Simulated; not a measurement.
Consider the cleavage of the Si–Si bond: `F[SiH]([SiH3])[SiH2]Cl` + `NC[SiH3]` → `[SiH3]CN[SiH2]Cl` + `F[SiH2][SiH3]`.

Computed with an electronic-structure code on PBE0-D4/def2-TZVP structures; ΔE is electronic, products minus reactants. CCSD(T)/CBS adds triple-zeta CCSD(T) − MP2 to the extrapolated MP2 energy (def2 sets, frozen cores). Functionals use def2-TZVPP. B3LYP here is the variant with VWN-RPA as its local correlation; programs differ in this. One conformer a species, not always the lowest.

```
             level  ΔE (kcal/mol)
           PBE0-D4          -13.9
            B2PLYP          -18.1
              PBE0          -14.1
             B3LYP          -17.0
    MP2/def2-TZVPP          -19.4
SCS-MP2/def2-TZVPP          -19.6
     HF/def2-QZVPP          -20.7
SCS-MP2/def2-QZVPP          -19.5
```

What does CCSD(T)/CBS give? (An estimate is asked.)

Computed: -17.1 kcal/mol. The listed levels differ from it by 3.2, -1.0, 3.0, 0.1, -2.3, -2.5, -3.6, -2.4 kcal/mol.

Largest T1 diagnostic among the species: 0.012.

In def2-TZVPP, CCSD(T) changes the Hartree–Fock value by +2.9 kcal/mol (the triples alone add +0.4 kcal/mol) and MP2 changes it by +1.0 kcal/mol. From PBE to PBE0 (25 % exact exchange), in def2-TZVPP and without D4, ΔE moves by −1.3 kcal/mol.

CCSD(T)/CBS has its own doubt, a few kJ/mol and more with outer-core shells, so smaller differences from it don't rank the levels.

Wall times of runs on species here (8 to 13 atoms): PBE0-D4/def2-TZVPP single point (4 runs), 1.9 to 5.5 s each; CCSD(T)/def2-TZVPP single point (4 runs), 13 s to 5.9 min each. They ran on 2 to 4 threads of Arm Neoverse V1 or Arm Neoverse V2 (where recorded). Some hosts were shared with other jobs. The program was a development build.
